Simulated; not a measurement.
Computed with an electronic-structure code on PBE0-D4/def2-TZVP structures; ΔE is electronic, products minus reactants. CCSD(T)/CBS adds triple-zeta CCSD(T) − MP2 to the extrapolated MP2 energy (def2 sets, frozen cores). This one scheme is used for every species. Functionals use def2-TZVPP. One conformer a species, not always the lowest.

Reaction (formal exchange of groups at a B–C bond): `CB1CN1` + `CCCCC(C)C` → `B1CN1` + `CCC(C)CC(C)C`

```json
{"level": "r2SCAN0-D4", "ΔE (kJ/mol)": "53.6"}
{"level": "r2SCAN0", "ΔE (kJ/mol)": "56.2"}
```

(1) What does CCSD(T)/CBS give? (An estimate is asked.)

Largest T1 diagnostic among the species: 0.013.

Results:

(1) Computed: +46.3 kJ/mol. The listed levels differ from it by 7.3, 9.9 kJ/mol.

The D4 term adds −10.1 kJ/mol with B3LYP and −5.9 kJ/mol with PBE0; it sums over pairs of atoms, weighted by their polarisabilities, and B3LYP, whose exchange is more repulsive, gets the larger term. At CCSD(T), def2-SVP lies −3.7 kJ/mol from the extrapolated value and def2-TZVPP −0.2 kJ/mol. In def2-TZVPP, CCSD(T) changes the Hartree–Fock value by −16.0 kJ/mol (the triples alone add −2.6 kJ/mol) and MP2 changes it by −17.2 kJ/mol.

B3LYP here is the variant with VWN-RPA as its local correlation; programs differ in this.

CCSD(T)/CBS has its own doubt, a few kJ/mol and more with outer-core shells, so smaller differences from it don't rank the levels.

Wall times of runs on species here (7 to 26 atoms): PBE0-D4/def2-TZVPP single point (4 runs), 1.1 to 7.5 s each on 2 to 6 threads, plus one NVIDIA H100 GPU for 2 of the runs; PBE0-D4/def2-TZVP vibrational analysis (2 runs), 29 s to 2 min each on 2 threads. They ran on Arm Neoverse V1 or Intel Xeon Platinum 8581C (where recorded). Some hosts and some GPUs were shared, so the times are rough. The program was a development build.
